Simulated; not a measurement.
Results of a calculation; reference values are marked as such.
Sb3+, 48 electrons, occupied as [Kr] 4d10 5s2. Level of theory: Dirac Kohn-Sham, exchange-only PBE, spin-unpolarised, spherical densities, finite nucleus; Fermi nuclear charge, rms radius 4.6802 fm (a radial shooting solver on a logarithmic mesh with Libxc functionals).

Unscreened Slater integrals over Kohn-Sham orbitals (cm^-1). Large and small components are both included. Empty in this configuration: 5p1/2.

| integral | value |
|---|---|
| F0(5s1/2,5s1/2) | 96858 |
| F0(5s1/2,4d5/2) | 117640 |
| G2(5s1/2,4d5/2) | 16350 |
| F0(5s1/2,4d3/2) | 117860 |
| G2(5s1/2,4d3/2) | 15824 |
| F0(5s1/2,4p3/2) | 120490 |
| G1(5s1/2,4p3/2) | 8663.8 |
| F0(5s1/2,5p1/2) | 89775 |
| G1(5s1/2,5p1/2) | 60733 |
| F0(4d5/2,4d5/2) | 193200 |
| F2(4d5/2,4d5/2) | 97272 |
| F4(4d5/2,4d5/2) | 64206 |
| F0(4d5/2,4d3/2) | 194370 |
| F2(4d5/2,4d3/2) | 97843 |
| G2(4d5/2,4d3/2) | 97763 |
| G4(4d5/2,4d3/2) | 64543 |
| F0(4d5/2,4p3/2) | 208990 |
| F2(4d5/2,4p3/2) | 105460 |
| G1(4d5/2,4p3/2) | 134070 |
| G3(4d5/2,4p3/2) | 82698 |
| F0(4d5/2,5p1/2) | 104490 |
| G3(4d5/2,5p1/2) | 9852.0 |
| F0(4d3/2,4d3/2) | 195570 |
| F2(4d3/2,4d3/2) | 98448 |
| F0(4d3/2,4p3/2) | 210470 |
| F2(4d3/2,4p3/2) | 106460 |
| G1(4d3/2,4p3/2) | 135480 |
| G3(4d3/2,4p3/2) | 83625 |
| F0(4d3/2,5p1/2) | 104640 |
| G1(4d3/2,5p1/2) | 10701 |
| F0(4p3/2,4p3/2) | 229220 |
| F2(4p3/2,4p3/2) | 120190 |
| F0(4p3/2,5p1/2) | 106530 |
| G2(4p3/2,5p1/2) | 6329.7 |
| F0(5p1/2,5p1/2) | 84308 |

The run behind this took 0.17 s of wall time on one thread (processor not recorded).
